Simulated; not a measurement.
Born–Oppenheimer molecular dynamics of CH₂BNO (6 atoms, charge 0, multiplicity 1). It starts from a relaxed structure.

Computed with RKS PBE/6-31G.

```
ensemble             : NVT, Nosé–Hoover chain
time step            : 0.5 fs
steps asked          : 500
set temperature      : 700 K
thermostat           : time constant 50 fs, chain length 5
temperature schedule : 125 steps to 700 K, then 375 steps to 1400 K
seed                 : 964159
```

Frames 2.5 fs apart, positions in Å, forces in eV/Å.

Velocities at 150.0 fs (Å/ps):

```
O 1.30 4.77 1.82
C -1.26 -6.46 0.76
N 0.59 1.17 3.05
B -0.49 2.35 -8.79
H -18.09 -30.11 10.72
H 9.42 -10.07 3.10
```

```xyz
6
Properties=species:S:1:pos:R:3:forces:R:3 time_fs=150.0 energy_less_start_eV=0.652 T=359
O 0.737 0.564 -1.390 0.39 0.02 0.82
C 0.190 0.141 -0.236 -1.59 -0.64 2.14
N -0.676 -0.875 0.135 0.81 -0.52 -2.71
B -0.291 -0.041 1.206 -0.50 0.52 2.03
H 0.866 -0.191 -2.010 -0.32 -0.29 -0.66
H -0.753 -0.176 2.415 1.21 0.91 -1.62
6
Properties=species:S:1:pos:R:3:forces:R:3 time_fs=152.5 energy_less_start_eV=0.569 T=529
O 0.741 0.574 -1.384 0.18 -1.93 0.10
C 0.184 0.124 -0.229 -0.91 0.40 1.45
N -0.673 -0.874 0.137 0.29 -1.27 -2.99
B -0.294 -0.033 1.191 -0.16 0.69 2.39
H 0.811 -0.259 -1.994 -0.29 1.22 0.13
H -0.695 -0.173 2.375 0.89 0.90 -1.07
6
Properties=species:S:1:pos:R:3:forces:R:3 time_fs=155.0 energy_less_start_eV=0.446 T=786
O 0.746 0.578 -1.378 -0.31 -2.23 0.56
C 0.172 0.109 -0.215 0.00 1.42 0.49
N -0.669 -0.878 0.125 -0.23 -1.65 -2.41
B -0.297 -0.022 1.187 0.62 0.65 -0.15
H 0.739 -0.263 -1.975 -0.04 1.21 -0.11
H -0.585 -0.118 2.281 -0.04 0.61 1.61
6
Properties=species:S:1:pos:R:3:forces:R:3 time_fs=157.5 energy_less_start_eV=0.344 T=1008
O 0.749 0.575 -1.369 -0.54 -0.87 1.88
C 0.161 0.100 -0.198 0.88 2.04 -0.83
N -0.666 -0.889 0.104 -0.60 -1.58 -1.26
B -0.297 -0.007 1.183 0.55 0.14 -1.09
H 0.662 -0.201 -1.967 0.00 -0.21 -1.16
H -0.472 -0.024 2.275 -0.29 0.48 2.46
6
Properties=species:S:1:pos:R:3:forces:R:3 time_fs=160.0 energy_less_start_eV=0.151 T=1414
O 0.751 0.567 -1.353 -0.54 -0.69 1.69
C 0.153 0.101 -0.185 1.26 1.73 -2.30
N -0.665 -0.907 0.076 -0.51 -0.87 -0.10
B -0.294 0.009 1.175 -0.13 -0.25 2.36
H 0.583 -0.142 -2.021 -0.03 -0.10 -0.71
H -0.373 0.099 2.393 -0.05 0.17 -0.93
6
Properties=species:S:1:pos:R:3:forces:R:3 time_fs=162.5 energy_less_start_eV=0.269 T=1225
O 0.751 0.556 -1.332 -0.59 -1.08 -0.20
C 0.152 0.111 -0.183 0.67 0.54 -2.43
N -0.666 -0.929 0.048 0.02 0.42 0.89
B -0.292 0.024 1.179 -0.16 -0.42 3.01
H 0.503 -0.084 -2.112 0.32 0.86 1.02
H -0.278 0.232 2.469 -0.26 -0.32 -2.29
6
Properties=species:S:1:pos:R:3:forces:R:3 time_fs=165.0 energy_less_start_eV=0.269 T=1256
O 0.748 0.542 -1.310 -0.03 -0.03 -1.34
C 0.153 0.124 -0.193 -0.63 -0.92 -0.65
N -0.667 -0.949 0.023 0.54 1.64 1.61
B -0.290 0.037 1.199 0.21 -0.65 0.66
H 0.440 0.019 -2.151 0.38 0.48 1.23
H -0.197 0.350 2.417 -0.47 -0.52 -1.51
6
Properties=species:S:1:pos:R:3:forces:R:3 time_fs=167.5 energy_less_start_eV=0.450 T=936
O 0.746 0.528 -1.293 1.22 1.65 -1.03
C 0.152 0.132 -0.206 -1.77 -2.01 1.70
N -0.666 -0.963 0.005 0.73 2.28 2.01
B -0.287 0.046 1.221 0.34 -1.38 -3.50
H 0.396 0.149 -2.126 -0.17 -0.61 -0.48
H -0.141 0.442 2.285 -0.34 0.08 1.29
6
Properties=species:S:1:pos:R:3:forces:R:3 time_fs=170.0 energy_less_start_eV=0.678 T=513
O 0.748 0.519 -1.280 1.62 2.04 -1.44
C 0.142 0.130 -0.211 -1.86 -2.21 2.43
N -0.662 -0.967 -0.005 0.46 2.13 2.16
B -0.283 0.048 1.226 0.27 -1.57 -4.46
H 0.344 0.249 -2.123 -0.24 -0.72 -0.78
H -0.106 0.538 2.220 -0.25 0.34 2.08
6
Properties=species:S:1:pos:R:3:forces:R:3 time_fs=172.5 energy_less_start_eV=0.639 T=604
O 0.755 0.518 -1.272 0.42 1.45 -2.61
C 0.122 0.118 -0.205 -0.56 -1.22 0.81
N -0.656 -0.962 -0.005 -0.28 1.12 2.13
B -0.277 0.042 1.208 0.42 -0.03 -0.85
H 0.282 0.309 -2.155 0.64 -0.30 0.92
H -0.087 0.647 2.260 -0.64 -1.03 -0.40
6
Properties=species:S:1:pos:R:3:forces:R:3 time_fs=175.0 energy_less_start_eV=0.741 T=422
O 0.765 0.522 -1.273 -0.39 0.95 -1.59
C 0.101 0.100 -0.195 1.55 0.66 -1.67
N -0.651 -0.953 0.003 -1.33 -0.51 1.96
B -0.268 0.035 1.184 0.13 0.87 1.87
H 0.253 0.350 -2.143 0.73 -0.30 0.84
H -0.106 0.700 2.287 -0.69 -1.67 -1.41
6
Properties=species:S:1:pos:R:3:forces:R:3 time_fs=177.5 energy_less_start_eV=0.667 T=580
O 0.773 0.530 -1.280 -0.03 0.73 0.84
C 0.086 0.084 -0.192 3.10 2.16 -3.00
N -0.651 -0.945 0.020 -2.07 -1.79 1.68
B -0.259 0.032 1.169 -0.30 0.70 2.26
H 0.262 0.373 -2.090 -0.25 -0.56 -1.12
H -0.165 0.657 2.237 -0.46 -1.24 -0.66
```

Of the whole run (250 fs, mean temperature of the second half 995 K): The conserved energy stayed within 1.1 meV per atom of its start (net change 0.79 meV per atom), so the integration is sound. The schedule's set-point averaged 1167 K over the second half and the system 995 K. A run of 0.25 ps of so small a system gives no equilibrium averages. Limits of this set-up: no polarisation functions.

Time of the run: 5 min on 1 CPU thread of a shared host.
